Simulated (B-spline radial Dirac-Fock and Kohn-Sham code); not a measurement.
The computed values come from a radial finite-basis atomic code: relaxed Dirac-Fock hole states (ΔSCF) with Breit and QED corrections and a finite nucleus. Free neutral atoms.

Q: Order these X-ray lines by photon energy, lowest first.
A. Rn Kβ2'
B. Fm Kβ2'
C. Bi Kβ1
D. Fm Kα1
E. Lu Kβ2''
F. Th Kα2

A: E (62891.6 eV), C (87338.6 eV), F (89949.7 eV), A (97594.1 eV), D (121052.9 eV), B (140535.1 eV).
